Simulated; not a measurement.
Question: The roentgenium ion Rg2+ is in [Rn] 5f14 6d9. All-electron calculation, non-relativistic Kohn-Sham, PBE, spin-polarised, spherical densities, point nucleus. Program: a radial shooting solver on a logarithmic mesh with Libxc functionals. Open shells are filled with parallel spins first. One electron is removed from 6s, 6d, 5f, 6p in turn, with full relaxation. Which removal costs least, and what does each cost?

Answer: 6d 32.485 eV; 6p 72.222 eV; 6s 97.713 eV; 5f 112.58 eV. The 6d electron leaves first.

Timing: 5 timed runs behind this took 0.26 to 0.31 s of wall time each (median 0.28 s), on one thread (processor not recorded).
